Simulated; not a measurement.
Reaction (formal exchange of groups at a B–C bond): `BC(=C)C[SiH3]` + `CCO[SiH3]` → `BC(C)O[SiH3]` + `C=CC[SiH3]`

Gas-phase electronic energies from the program, PBE0-D4/def2-TZVP geometries. CCSD(T)/CBS is the MP2 limit (def2-TZVPP, def2-QZVPP) plus CCSD(T) − MP2 in def2-TZVPP, frozen cores. Functionals use def2-TZVPP. B3LYP here is the variant with VWN-RPA as its local correlation; programs differ in this. HSE06 is defined as in plane-wave codes. One conformer a species, not always the lowest.

`BC(=C)C[SiH3]`:

Z-matrix (Å, degrees):
```
C
Si 1 1.884
C 1 1.500 2 110.3
H 1 1.094 2 107.6 3 -121.0
H 1 1.095 2 108.2 3 122.9
H 2 1.488 1 111.0 3 173.9
H 2 1.488 1 109.8 3 53.4
H 2 1.487 1 109.5 3 -65.7
C 3 1.344 1 121.5 2 99.0
B 3 1.542 1 121.2 2 -80.4
H 9 1.089 3 122.6 1 2.1
H 9 1.084 3 120.6 1 -178.1
H 10 1.197 3 119.2 1 177.8
H 10 1.198 3 121.3 1 -3.2
```

`CCO[SiH3]`:

```xyz
12

C     1.729   -0.403   -0.746
C     0.645   -0.079    0.251
O    -0.592    0.046   -0.425
Si   -1.991    0.397    0.359
H     1.809    0.388   -1.494
H     2.692   -0.503   -0.241
H     1.507   -1.340   -1.260
H     0.879    0.858    0.776
H     0.577   -0.870    1.010
H    -1.894    1.709    1.060
H    -2.305   -0.644    1.379
H    -3.054    0.443   -0.670
```

`BC(C)O[SiH3]`:

```xyz
14

B    -0.215    0.773    1.952
C    -0.269    0.265    0.482
C    -1.001   -1.067    0.328
O     1.015    0.222   -0.130
Si    1.271    0.244   -1.751
H     0.805    1.132    2.456
H    -1.244    0.830    2.562
H    -0.888    1.035   -0.027
H    -0.444   -1.870    0.816
H    -1.114   -1.333   -0.726
H    -1.995   -1.015    0.775
H     2.703    0.565   -1.951
H     0.407    1.281   -2.388
H     0.967   -1.063   -2.399
```

`C=CC[SiH3]`:

Z-matrix (Å, degrees):
```
C
C 1 1.489
Si 1 1.887 2 111.3
H 1 1.096 2 110.9 3 -119.8
H 1 1.094 2 111.0 3 120.8
C 2 1.327 1 125.5 3 -106.0
H 2 1.089 1 115.9 3 71.9
H 3 1.486 1 110.0 2 65.0
H 3 1.488 1 110.0 2 -54.8
H 3 1.489 1 110.4 2 -174.6
H 6 1.086 2 121.5 1 -1.9
H 6 1.083 2 121.4 1 178.1
```

```tsv
level	ΔE (kJ/mol)	difference from CCSD(T)/CBS
BLYP-D4	34.4	0.6
r2SCAN-D4	33.3	-0.5
HSE06-D4	33.4	-0.4
BHLYP-D4	34.0	0.2
revPBE	33.6	-0.2
BLYP	34.2	0.4
B3LYP	33.8	0.0
HSE06	33.3	-0.5
RPA@PBE/def2-TZVPP	37.3	3.5
HF/def2-QZVPP	34.0	0.2
CCSD(T)/CBS	33.8	0
```

Problem. What do rigid-rotor, harmonic-oscillator terms from PBE0-D4/def2-TZVP frequencies (298.15 K, 1 bar) make of the CCSD(T)/CBS value? (Estimate.)

Solution. Computed: ΔZPE = -4.1 kJ/mol, ΔH = +30.2 kJ/mol, ΔS = 7 J/(mol·K), ΔG = +28.2 kJ/mol. Modes under 50 cm⁻¹ make the entropy rough.

Largest T1 diagnostic among the species: 0.011.

Leaving LDA and LC-ωPBE aside and taking each functional with its dispersion term where it has one, the values, not all of them listed here, spread over 4.7 kJ/mol, from ωB97X-V to B97M-V.

CCSD(T)/CBS has its own doubt, a few kJ/mol and more with outer-core shells, so smaller differences from it don't rank the levels.

Wall times of runs on species here (12 to 14 atoms): BLYP-D4/def2-TZVPP single point (4 runs), 1.7 to 2.9 s each; BHLYP-D4/def2-TZVPP single point (4 runs), 1.9 to 4.2 s each; r2SCAN-D4/def2-TZVPP single point (4 runs), 2.9 to 7 s each; B97M-V/def2-TZVPP single point (4 runs), 4.7 to 13 s each; MP2/def2-QZVPP single point (4 runs), 20 to 39 s each; PBE0-D4/def2-TZVP vibrational analysis (4 runs), 2 to 4 min each. They ran on 4 threads of various Arm Neoverse and Intel Xeon processors (where recorded). Some hosts were shared with other jobs. The program was a development build.
